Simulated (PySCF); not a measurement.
## What settings do to a single point of Eu(Cp)(COT)

The sound run of Eu(Cp)(COT) (singlet in the valence; each metal's 4f electrons, 6 of them, lie in its core potential, out of spins and levels) uses PySCF 2.14.0, RKS PBE0, Eu lcecp-1-SVP with ECP52, C def2-SVP, H def2-SVP; non-relativistic Hamiltonian with scalar-relativistic core potentials where named; density fitting; no spin-orbit coupling, grid (50, 194), threshold 1e-8 Eh and 55 cycles, at the relaxed geometry:

```xyz
27

Eu    0.0004    0.0000    0.0434
C     1.2055    0.0000    2.4813
C     0.3724    1.1466    2.4808
C    -0.9754    0.7086    2.4801
C    -0.9754   -0.7086    2.4801
C     0.3724   -1.1466    2.4808
H     2.2962    0.0000    2.5103
H     0.7094    2.1839    2.5096
H    -1.8578    1.3497    2.5079
H    -1.8578   -1.3497    2.5079
H     0.7094   -2.1839    2.5096
C     1.8501    0.0000   -1.7872
C     1.3083   -1.3083   -1.7871
C     0.0001   -1.8501   -1.7868
C    -1.3083   -1.3083   -1.7863
C    -1.8500    0.0000   -1.7864
C    -1.3083    1.3083   -1.7863
C     0.0001    1.8501   -1.7868
C     1.3083    1.3083   -1.7871
H     2.9410    0.0000   -1.7119
H     2.0796   -2.0796   -1.7116
H     0.0001   -2.9409   -1.7110
H    -2.0796   -2.0796   -1.7104
H    -2.9409    0.0000   -1.7103
H    -2.0796    2.0796   -1.7104
H     0.0001    2.9409   -1.7110
H     2.0796    2.0796   -1.7116
```

There Eu1 has a Mulliken charge of 0.71 e and the dipole about the centre of mass is 1.20 D. Each run below changes one thing and starts from free metal ions and neutral atoms unless it says otherwise; with 55 cycles, smearing, a level shift and second-order steps follow where DIIS fails, and their cycles count. Energy shifts count from the sound run. On f atoms grids over 110 angular points are at least (60, 302).

```
                                                       change    outcome  cycles  energy shift (eV)  largest force component (eV/Å)  charge on Eu1 (e)  dipole about the centre of mass (D)
             charge changed by +5, spin kept, limit 86 cycles    refused       –                  –                               –                  –                                    –
                                       all coordinates × 1.05  converged       9               2.26                            1.72               0.92                                 1.48
start from a density of up to 30 smeared cycles (not counted)  converged       6             0.0000                            0.01               0.71                                 1.20
                      C16 put 0.5 Å from Eu1, limit 59 cycles  converged      18             630.11                         2302.47               2.29                                 1.68
                                              threshold 0.001  converged       5             0.0002                            0.02               0.71                                 1.24
```

Q: How does the run with this change end: grid (99, 590)?

A: outcome converged, cycles 9, energy shift (eV) 0.0038, largest force component (eV/Å) 0.01, charge on Eu1 (e) 0.71, dipole about the centre of mass (D) 1.20.

Unsound on purpose, so not properties of the compound: C16 put 0.5 Å from Eu1, limit 59 cycles.

Forces carry noise of the integration grid, about 0.01 to 0.03 eV/Å.

No frequency check is given that shows the relaxed geometry to be a minimum. An lcecp potential fixes the number of 4f electrons, so in runs with it no electron can move into or out of that shell.

Timing: 7 of the runs behind this (PySCF; inputs of 27 atoms) took 48 s to 6.5 min of wall time each (median 62 s), on 8 threads of Arm Neoverse V1. The hosts were shared with other jobs, which can slow a run.
